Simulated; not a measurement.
`CC[SiH](F)F` + `[SiH]Cl` → `C[Si]Cl` + `C[SiH](F)F`  (formal exchange of groups at a C–C bond)

Isolated molecules relaxed with PBE0-D4/def2-TZVP; ΔE leaves out vibrations. CBS: MP2 limit from def2 TZ/QZ plus the TZ coupled-cluster correction, frozen cores. This one scheme is used for every species. DFT in def2-TZVPP. Each species was taken in one conformer, which may not be the lowest.

CCSD(T)/CBS gives -66.6 kJ/mol.

(1) Another level gave -62.3 kJ/mol. Which?
A. CCSD/def2-TZVPP
B. r2SCAN0-D4/def2-TZVPP
C. RPA@PBE/def2-TZVPP
D. CAM-B3LYP/def2-TZVPP

Largest T1 diagnostic among the species: 0.013.

## Answers

(1) A. CCSD/def2-TZVPP -62.3, CAM-B3LYP -66.3, r2SCAN0-D4 -70.6, RPA@PBE/def2-TZVPP -55.2 kJ/mol.

In def2-TZVPP, CCSD(T) changes the Hartree–Fock value by −4.3 kJ/mol (the triples alone add −1.3 kJ/mol) and MP2 changes it by −9.0 kJ/mol. At CCSD(T), def2-SVP lies +17.4 kJ/mol from the extrapolated value and def2-TZVPP +2.9 kJ/mol. Leaving LDA and LC-ωPBE aside and taking each functional with its dispersion term where it has one, the values, not all of them listed here, spread over 8.0 kJ/mol, from r2SCAN-D4 to ωB97X-V.

CCSD(T)/CBS has its own doubt, a few kJ/mol and more with outer-core shells, so smaller differences from it don't rank the levels.

Wall-clock times of runs on species here (3 to 11 atoms): LC-wPBE/def2-TZVPP single point (2 runs), 2.2 to 2.7 s each; PBE0-D4/def2-TZVP vibrational analysis (4 runs), 11 s to 2.6 min each. They ran on 2 to 4 threads of AMD EPYC 7R13 or Arm Neoverse V1 (where recorded). Some hosts were shared, so the times are rough. The program was a development build.
